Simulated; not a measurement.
System: CH2BrF, charge 0, singlet. CH2BrF (SMILES FCBr).
B3LYP-D3(BJ)/def2-TZVP minimum from the program:
```xyz
5

F     -1.8086     0.8720    -0.1203
C     -1.1928    -0.3299     0.0514
Br     0.7524    -0.1183     0.0147
H     -1.4463    -0.7339     1.0269
H     -1.4520    -0.9932    -0.7682
```
Charge 0, spin multiplicity 1.

Property: atomisation energy (electronic, to ground-state atoms), in kcal/mol. Radicals and triplets start from unrestricted determinants; spin-orbit coupling is neglected. Cores are frozen in correlated methods (noble-gas shells, and filled d and f shells in the p block). No relativity. CBS(X,Y): correlation extrapolated as X^-3, Hartree-Fock from the larger set (Q,5: extrapolated as (X+1)exp(-9√X)). A bracket is a step between two methods taken in the basis named. Where a partner has so few electrons that a lower coupled-cluster level is exact, that level stands in. Spin-orbit terms, left out, reach several kcal/mol for Br and I, and more for heavier atoms.

CCSD(T)/CBS(cc-pVQZ,cc-pV5Z) + [CCSDT(Q) - CCSD(T)]/cc-pVDZ gives 389.2 kcal/mol.

**Question.** How far off this value is PBE/def2-TZVPD, in which direction, and which of these levels come nearer: r2SCAN/def2-TZVPD, B3LYP/def2-TZVPD, PBE0/def2-TZVPD, wB97M-V/def2-TZVPD, CCSD(T)/CBS(cc-pVQZ,cc-pV5Z)?

**Answer.** PBE gives 401.6 kcal/mol, 12.4 kcal/mol above it. Differences of the others: r2SCAN/def2-TZVPD 2.1; B3LYP/def2-TZVPD -4.0; PBE0/def2-TZVPD 0.6; wB97M-V/def2-TZVPD -0.8; CCSD(T)/CBS(cc-pVQZ,cc-pV5Z) -0.4 kcal/mol. Nearer than PBE: r2SCAN/def2-TZVPD, B3LYP/def2-TZVPD, PBE0/def2-TZVPD, wB97M-V/def2-TZVPD, CCSD(T)/CBS(cc-pVQZ,cc-pV5Z).
